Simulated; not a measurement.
(NMe2)2Ti(OSiH2)2O (C₄H₁₆N₂O₃Si₂Ti) was relaxed with PBE-D4 (def2-SVP) in these states: charge +1 doublet, neutral singlet. The geometries follow in no particular order.

A:

```xyz
28

Ti    0.008    0.014    0.151
N     0.702    0.017   -1.617
C     0.035   -0.275   -2.866
C     2.101    0.368   -1.768
N    -1.813   -0.482    0.030
C    -2.875    0.494   -0.112
C    -2.254   -1.857    0.151
O     1.007   -1.106    1.222
Si    1.971   -0.822    2.564
O     1.903    0.812    2.950
Si    1.172    2.156    2.256
O     0.268    1.664    0.933
H     0.060    0.596   -3.566
H    -1.026   -0.537   -2.686
H     0.514   -1.131   -3.404
H     2.238    1.278   -2.403
H     2.567    0.583   -0.783
H     2.691   -0.458   -2.237
H    -2.456    1.521   -0.157
H    -3.589    0.460    0.746
H    -3.468    0.326   -1.043
H    -2.938   -2.000    1.023
H    -2.806   -2.196   -0.759
H    -1.386   -2.535    0.293
H     3.395   -1.181    2.256
H     1.461   -1.612    3.733
H     2.246    3.109    1.817
H     0.276    2.794    3.276
```

B:

```xyz
28

Ti   -0.1597   -0.2917   -0.0199
N    -0.7418    1.5146    0.4449
C    -1.2341    2.4369   -0.5534
C    -0.7195    2.0010    1.8051
N     1.7189    0.1365   -0.3455
C     2.2002    0.5234   -1.6529
C     2.7096    0.0731    0.7059
O    -0.3921   -1.4596    1.3039
Si   -1.2357   -2.9639    1.3454
O    -1.8627   -3.1690   -0.1912
Si   -1.9084   -2.3861   -1.6685
O    -0.9946   -0.9391   -1.4536
H    -2.2762    2.7553   -0.3177
H    -1.2304    1.9745   -1.5597
H    -0.6138    3.3627   -0.5781
H    -1.7413    2.3023    2.1339
H    -0.3442    1.2249    2.5002
H    -0.0747    2.9063    1.8910
H     1.3785    0.5282   -2.3956
H     2.9894   -0.1796   -2.0080
H     2.6640    1.5367   -1.6203
H     3.5180   -0.6490    0.4446
H     3.1990    1.0645    0.8496
H     2.2548   -0.2456    1.6642
H    -2.3350   -2.8359    2.3451
H    -0.2385   -4.0306    1.6488
H    -3.3060   -1.9888   -2.0057
H    -1.2234   -3.2018   -2.7123
```

Problem. Judge from the bond lengths which geometry belongs to which state (an estimate).

Solution. A is the neutral singlet (Ti1–O8 1.844 Å, Ti1–O12 1.844 Å, Ti1–N5 1.891 Å); B is the charge +1 doublet (Ti1–O8 1.781 Å, Ti1–O12 1.781 Å, Ti1–N5 1.954 Å).

Of two timed runs behind this (PBE-D4/def2-SVP relaxation; inputs of 28 atoms), the shorter took 57 s of wall time and the longer 69 s, on one NVIDIA H100 GPU, with 2 threads of AMD EPYC 7R13. Launch command: `dft run in.yaml --threads 2 --pin off --events-out ev --progress --plain --max-ram 31744MiB --backend cuda --devices 0, --max-vram 18GiB`. The hosts and some GPUs were shared, so the times are rough. The program was a development build.
